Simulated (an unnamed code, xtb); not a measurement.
**Isomers of C3H6N2SSi in order of energy**

7 gas-phase structures of C3H6N2SSi, from a drawn sample of its isomers (lower ones may exist). Each was relaxed with GFN2-xTB; where two conformers were screened, the lower at r2SCAN-D4/def2-SVP is listed:

A. `[SiH3]n1cc(S)cn1`, a singlet
B. `[SiH3]Sc1ncc[nH]1`, a singlet
C. `[SiH3]Nc1cnsc1`, a singlet
D. `S[SiH2]n1ccnc1`, a singlet
E. `[SiH3]Sc1cn[nH]c1`, a singlet
F. `[SiH3]Sc1cc[nH]n1`, a singlet
G. `[SiH3]Sc1cnc[nH]1`, a singlet

**Question.** Make a reasoned guess at their ranking by r2SCAN-D4/def2-SVP single-point energy.

**Answer.** Calculated order at r2SCAN-D4/def2-SVP: D (0.000), B (0.854), G (0.893), F (1.247), C (1.306), E (1.378), A (1.575) eV. Less than 1 kcal/mol parts B and G, so the order within that pair means little.

Energies above the lowest of each column, in eV; the last columns are at PBE-D3(BJ)/def2-SVP geometries and were run for some of them only (a dash: not run or not comparable):

```csv
structure,GFN2-xTB,HF/STO-3G,r2SCAN-D4/def2-SVP,PBE-D3(BJ)/def2-SVP,CCSD(T)/def2-SVP + ΔMP2/def2-TZVPP
D,0.000,0.000,0.000,0.000,0.000
B,0.346,1.040,0.854,0.632,0.915
G,0.654,0.805,0.893,0.771,0.998
F,1.057,1.151,1.247,–,–
C,1.018,1.188,1.306,–,–
E,1.262,1.234,1.378,–,–
A,1.173,0.863,1.575,–,–
```

Every level run on D puts it lowest or level with the lowest. Flexible structures stand in one conformer each, not always the lowest. Frequencies (GFN2-xTB) were run for B, D, G alone. ΔMP2 is the change of the MP2 energy from the smaller to the larger basis.

Over these structures GFN2-xTB departs from r2SCAN-D4/def2-SVP by 0.129 eV on average once a common shift is removed. The r2SCAN-D4/def2-SVP energy: about 2 s on a shared host (unnamed code).

Hardware used for the timed runs behind this: 4 threads of Arm Neoverse V2. The machines were shared, and the unnamed code was a development build.
